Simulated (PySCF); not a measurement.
# Core levels of SMILES [H][In]([H])[F], FH2In

Geometry:
| atom | x (Å) | y (Å) | z (Å) |
| --- | --- | --- | --- |
| In1 | 0.087 | 0.148 | -0.011 |
| H2 | 1.801 | 0.146 | 0.013 |
| H3 | -1.179 | 1.304 | -0.039 |
| F4 | -0.626 | -1.688 | 0.007 |

Level of theory for the core levels: PBE0/pcJ-1 (dyall-v2z on In), no solvent, Gaussian nuclear model, PBE0-D3(BJ)/def2-SVP geometry (PySCF 2.14.0).

Spinor energies are not binding energies: they lack relaxation and carry the functional's self-interaction error, while the splittings of deep shells compare well with spectra.

(1) List the spinor energies −ε of In1 between 25 eV and 9 keV with their spin–orbit splittings (2c X2C, spin–orbit coupling included (SNSO)).

(2) What binding energies does ΔSCF with one localised hole give?

Answers

(1) 
```
shell  −ε (eV)  splitting (eV)
   2s   4185.7                
2p1/2   3900.3          210.49
2p3/2   3689.8                
   3s    805.0                
3p1/2    689.6           38.46
3p3/2    651.1                
3d3/2    447.7            7.75
3d5/2    439.9                
   4s   126.78                
4p1/2    88.59            6.75
4p3/2    81.84
```

(2) 
| atom | line | binding energy (eV) | −ε less binding energy (eV) | partner line (eV) |
| --- | --- | --- | --- | --- |
| In1 | 3d5/2 | 450.62 | -10.70 | 3d3/2 458.38 |

−ε falls short of the binding energy where the functional's self-interaction lifts the orbital by more than relaxation lowers the ion. The partner line adds the orbital splitting. Absolute values are off by a few eV, shifts between compounds are better.

The PySCF run behind this (4 atoms in its input) took 17 s (wall time) on one thread of Arm Neoverse V2, with a peak memory of 0.68 GiB. The host was shared with other jobs.
